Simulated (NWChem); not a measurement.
```
                     SMILES           formula  geometry optimised at
-  ------------------------  ----------------  ---------------------
A  [Ge]([OH])([F])([F])[Cl]          GeHOClF2          PBE0/def2-SVP
B       [GeH2]([SiH3])[NH2]           GeSiNH7          PBE0/def2-SVP
C             [NH2][Ge][Cl]  GeNH2Cl, singlet    PBE-D3(BJ)/def2-SVP
D          [AlH]([F])[AsH2]           AlAsH3F          PBE0/def2-SVP
```

Problem. Rank by static isotropic polarisability, lowest first, as NWChem gives it at B3LYP/aug-cc-pVDZ. Flexible species stand in one conformer each, which need not be the lowest.

Solution. A (45.0 bohr³), C (58.1 bohr³), D (62.7 bohr³), B (75.3 bohr³)
